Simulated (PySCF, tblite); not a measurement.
Isomers of C4H12OSi2, one GFN2-xTB conformer each. Single-point energies are computed at PBE0/pcSseg-1 (PySCF, gas phase, no added dispersion term), electronic only.

Question: Rank them by PBE0/pcSseg-1 energy, lowest first (kJ/mol).
A. `[CH3:1][SiH2:2][CH2:3][C@@H:4]([SiH3:5])[CH:6]=[O:7]` with C1–Si2–C3–C4 180°, Si2–C3–C4–Si5 174°, C3–C4–C6–O7 153°
B. `[SiH3:1][CH2:2][O:3][CH:4]1[CH2:5][SiH2:6][CH2:7]1` with Si1–C2–O3–C4 176°, C2–O3–C4–C5 -175°, O3–C4–C5–Si6 -135°, C4–C5–Si6–C7 10°, C5–Si6–C7–C4 -10°, O3–C4–C7–Si6 132°
C. `[CH3:1][SiH:2]([CH3:3])[SiH2:4][CH2:5][CH:6]=[O:7]` with C1–Si2–Si4–C5 -82°, Si2–Si4–C5–C6 64°, Si4–C5–C6–O7 -81°

Answer: C (0.0), A (62.1), B (158.1).

As drawn, the lowest has a C=O bond and an Si–Si bond, which the highest lacks; the highest has a four-membered ring, which the lowest lacks. GFN2-xTB itself gives, in the same order: 39.3, 0.0, 14.9. GFN2-xTB puts C[SiH2]C[C@@H]([SiH3])C=O lowest instead; measured from each level's own lowest isomer, the values differ by up to 143.2 kJ/mol ([SiH3]COC1C[SiH2]C1: 14.9 against 158.1).

Which frontier levels, dipoles and rotational constants go with these structures?

```tsv
SMILES	HOMO (eV, PBE0/pcSseg-1)	LUMO (eV)	dipole (D)	A, B, C (MHz)
C[SiH](C)[SiH2]CC=O	-7.37	-0.77	2.13	2487, 1129, 859.3
C[SiH2]C[C@@H]([SiH3])C=O	-7.25	-0.80	3.43	2755, 850.8, 687.1
[SiH3]COC1C[SiH2]C1	-7.29	0.42	1.23	6024, 679.0, 651.1
```

What happens when harmonic zero-point energies from GFN2-xTB frequencies are added?

```
                   SMILES  ZPE (kJ/mol)  electronic (kJ/mol)  with ZPE (kJ/mol)
      C[SiH](C)[SiH2]CC=O         377.5                  0.0                0.0
C[SiH2]C[C@@H]([SiH3])C=O         367.7                 62.1               52.3
      [SiH3]COC1C[SiH2]C1         373.2                158.1              153.8
```

The zero-point energies span 9.8 kJ/mol. The order is unchanged.

Wall times with 19 atoms in the input: PBE0/pcSseg-1 NMR shielding in PySCF (3 runs), 43 to 74 s each. They ran on one thread of Arm Neoverse N1 or Arm Neoverse V1. The hosts were shared with other jobs, which can slow a run.
